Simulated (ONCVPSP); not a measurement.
## mendelevium: ONCV pseudisation with PBEsol, scalar-relativistic reference atom.

```json
{
  "Element": "Md",
  "Generator": "ONCVPSP 4.0.1",
  "Type": "optimised norm-conserving Vanderbilt (ONCV)",
  "Functional": "PBEsol",
  "Relativity": "scalar-relativistic",
  "Frozen core": "[Xe] 4f14 5d10",
  "Valence charge": "23",
  "Reference configuration": "5f13 6s2 6p6 7s1.75 (charge +0.25)",
  "Partial waves": "6s+7s: rc 1.75 bohr, ncon 4, nbas 7, qcut 5.2 1/bohr, 2 projectors; 6p: rc 2.60 bohr, ncon 3, nbas 7, qcut 4.2 1/bohr, 2 projectors, debl 1 Ha; d scattering state at 0.02 Ha: rc 2.25 bohr, ncon 4, nbas 8, qcut 4.7 1/bohr, 2 projectors, debl 1.7 Ha; 5f: rc 1.10 bohr, ncon 4, nbas 8, qcut 12.7 1/bohr, 2 projectors, debl 1.8 Ha",
  "Local potential": "polynomial inside 1.10 bohr (lpopt 5, dvloc0 4 Ha)",
  "Core correction": "Teter function, parameters optimised by the program"
}
```

In the d channel the program set the typed energies aside and used 0.050, 1.750 Ha.

Poles of the logarithmic derivatives, all-electron (AE) and pseudo (PS). Narrow ghost or core levels that the grid stepped over were put in at their known energies. s: poles at -1.7 (AE) and -2.7, -1.7 (PS) Ha. p: poles at -0.8, 2.8 (AE) and -0.8, 1.5, 2.9 (PS) Ha. d: poles at 1.2 (AE) and 1.2 (PS) Ha. f: poles at 2.6 (AE) and 2.6 (PS) Ha. Test radii: s 1.77, p 2.63, d 2.28, f 1.12 bohr.

- Cutoffs needed: 74 Ha and 132 Ha (the cutoffs (Ha) at which the residual kinetic energy of the hardest occupied pseudo-wave falls to 1 and 0.1 mHa per electron)
- Ghost test: ghosts flagged at negative energy: s at -73.1 eV; GHOST(+) flagged for p at 41.3 eV, d at 150.4 eV; a true bound ghost makes a file unfit for plane-wave use
- Largest excitation error: -35 meV (all-electron minus pseudo) for 5f14 6s2 6p6 7s0, out of 4 test configurations
- rms error of d²Exc/dni dnj: 3.92 mHa without and 0.78 mHa with the model core

Time and hardware: the ONCVPSP run behind this took 25 s of wall time on one thread (processor not recorded).
